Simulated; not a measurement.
Species: Es XC. Configuration: [Ne]. Method: non-relativistic Kohn-Sham, LDA (Slater exchange, Perdew-Wang correlation), spin-unpolarised, spherical densities, point nucleus; relativity is left out, which matters for an element this heavy; computed with a radial shooting solver on a logarithmic mesh with Libxc functionals.

Normalised radial functions P(r) = r R(r), r in bohr:

```
   r/bohr * 1s, o 2s, + 2p (the largest magnitude, 7.29, reaches the edge; | marks zero, & curves that meet)
 0.001208                             +  o    *
 0.001463                             +  o     *
 0.001773                             +   o      *
 0.002148                             +   o        *
 0.002582                             +    o         *
 0.003129                             |+    o          *
 0.003791                             |+    o            *
 0.004593                             |+     o             *
 0.005566                             | +     o              *
 0.006744                             | +     o                *
 0.008171                             |  +    o                 *
 0.009901                             |   +   o                  *
    0.012                             |    + o                   *
  0.01454                             |    o +                 *
  0.01761                             |  o     +            *
  0.02134                            o|          +       *
  0.02586                        o    |            + *
  0.03133                    o        |         *    +
  0.03796                o            |      *        +
    0.046              o              |   *           +
  0.05529             o               | *            +
    0.067              o              |*          +
  0.08118                 o           *        +
  0.09836                     o       *     +
   0.1192                        o    *  +
   0.1444                           o * +
    0.175                            o*+
    0.212                             &
```

1s: eigenvalue -126201 eV, 0 radial nodes, <r> = 0.0153 bohr, 90 % of the charge inside 0.0271 bohr. 2s: eigenvalue -29298 eV, 1 radial node at r = 0.0204 bohr, <r> = 0.0628 bohr, 90 % of the charge inside 0.0957 bohr. 2p: eigenvalue -28821 eV, 0 radial nodes, <r> = 0.0528 bohr, 90 % of the charge inside 0.0848 bohr.

Cost: the run behind this took 0.03 s of wall time on one thread (processor not recorded).
